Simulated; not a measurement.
`B[CH2][AlH][GeH3]` + H–F → `[F][AlH][GeH3]` + `BC`  (ligand exchange at the Al–C bond)

Computed with an electronic-structure code on PBE0-D4/def2-TZVP structures; ΔE is electronic, products minus reactants. CCSD(T)/CBS adds triple-zeta CCSD(T) − MP2 to the extrapolated MP2 energy (def2 sets, frozen cores). This one scheme is used for every species. For Ge outer-core shells are correlated without core-valence functions, which leaves a few kJ/mol of doubt a bond. Scalar relativity is left out up to krypton. Each species was taken in one conformer, which may not be the lowest.

```json
{"species": "`B[CH2][AlH][GeH3]`", "CCSD/def2-TZVPP energy (Eh)": "-2385.18607"}
{"species": "H–F", "CCSD/def2-TZVPP energy (Eh)": "-100.33828"}
{"species": "`[F][AlH][GeH3]`", "CCSD/def2-TZVPP energy (Eh)": "-2419.79558"}
{"species": "`BC`", "CCSD/def2-TZVPP energy (Eh)": "-65.78753"}
```

Question: Work out ΔE.

Answer: ΔE = (-2419.79558) + (-65.78753) − (-2385.18607) − (-100.33828) = -0.05876 Eh = -154.3 kJ/mol. CCSD(T)/CBS gives -148.5 kJ/mol.

Largest T1 diagnostic among the species: 0.013.

In def2-TZVPP, CCSD(T) changes the Hartree–Fock value by +35.5 kJ/mol (the triples alone add +5.8 kJ/mol) and MP2 changes it by +36.2 kJ/mol. The D4 term adds +10.3 kJ/mol with B3LYP and +5.8 kJ/mol with PBE0; it sums over pairs of atoms, weighted by their polarisabilities, and B3LYP, whose exchange is more repulsive, gets the larger term.

B3LYP here is the variant with VWN-RPA as its local correlation; programs differ in this.

Wall-clock times of runs on species here (2 to 12 atoms): PBE0-D4/def2-TZVPP single point (4 runs), 0.15 to 3.7 s each on 2 to 4 threads; PBE0-D4/def2-TZVP vibrational analysis (3 runs), 1.2 to 54 s each on 2 threads. They ran on AMD EPYC 7R13 or Arm Neoverse V1 (where recorded). Some hosts were shared, so the times are rough. The program was a development build.
